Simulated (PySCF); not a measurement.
Structure with atom numbers: `[CH3:1]/[CH:2]=[C:3](/[SiH3:4])[O:5][C:6](=[O:7])[O:8][CH3:9]`. Hydrogens are named by the atom that carries them.

Computed data (PySCF 2.14.0 with density-fitted response routines): coordinates at the GFN2-xTB level, shielding tensors at PBE0/pcSseg-1 (GIAO). Single conformer, no solvent model, relativity neglected, one averaged value for each set of equivalent atoms.

References, each an isolated molecule treated in the same way: TMS for 13C.

Q: Do the 13C shifts follow the atomic charges (in e)? Tabulate both.

A: 
```tsv
atoms	hybridisation	δ (ppm)	σ para (ppm)	Hirshfeld	IAO	Mulliken	ESP-fitted
C6	sp2	165.3	-231	+0.28	+0.67	+0.78	+1.03
C3	sp2	155.8	-229	-0.03	-0.11	-0.12	-0.17
C2	sp2	133.4	-204	-0.05	-0.14	-0.26	+0.01
C9	sp3	56.4	-112	-0.03	-0.21	-0.04	-0.08
C1	sp3	15.0	-76	-0.12	-0.43	-0.20	-0.15
```

Correlation coefficients of δ with charge over these carbons: Hirshfeld +0.63, IAO +0.72, Mulliken +0.47, ESP-fitted +0.53; with the paramagnetic shielding -1.00. With so few points, grouped by hybridisation, these coefficients are fragile. Charge is one influence among several: hybridisation and low-lying excitations act through the paramagnetic term.

Shifts are as computed. Against solution values, carbons near 30 ppm lie about +3 ppm off and those near 130 ppm about +5 ppm. Of 1211 compounds with measured shifts, 218 miss one by over three times the rms of a fit or turn the order of signals round; such compounds aren't used in these exercises.

Cost: the PBE0/pcSseg-1 NMR shielding run behind this (19 atoms in its input) took 1.8 min of wall time on one thread of AMD EPYC, with a peak memory of 0.93 GiB. The host was shared with other jobs.
